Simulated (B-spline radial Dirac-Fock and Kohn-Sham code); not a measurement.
The L3-M23M23 Auger spectrum of At⁵⁷⁺

System: astatine as At⁵⁷⁺, configuration 1s2 2s2 2p6 3s2 3p6 3d10.

The computed values come from a radial atomic solver: multi-electron Dirac-Fock with separately optimised hole states, Breit and Lamb-shift corrections added in first order. The two-hole levels come from diagonalising the Coulomb interaction among the jj configurations; intensities are independent-particle Coulomb rates. Kinetic energies are from the vacuum level. Correlation and solid-state effects are left out.

| kinetic energy (eV) | J | leading jj holes (weight) | leading LS term (weight) |
| --- | --- | --- | --- |
| 3049.9 | 0 | M2M2 (1.00) | ³P0 (0.65) |
| 3680.3 | 2 | M2M3 (1.00) | ¹D2 (0.68) |
| 3692.1 | 1 | M2M3 (1.00) | ³P1 (1.00) |
| 4288.1 | 0 | M3M3 (1.00) | ¹S0 (0.65) |
| 4311.3 | 2 | M3M3 (1.00) | ³P2 (0.68) |

The intensity is shared as follows: 4311.3 eV 41.4 %, 3680.3 eV 31.8 %, 3692.1 eV 14.0 %, 4288.1 eV 12.8 %, 3049.9 eV 0.0 %.

The strongest line, by its leading LS label ³P2, lies at 4311.3 eV. The mean weight of the leading component is 1.00 in jj and 0.73 in LS coupling, so jj labels describe these levels better.
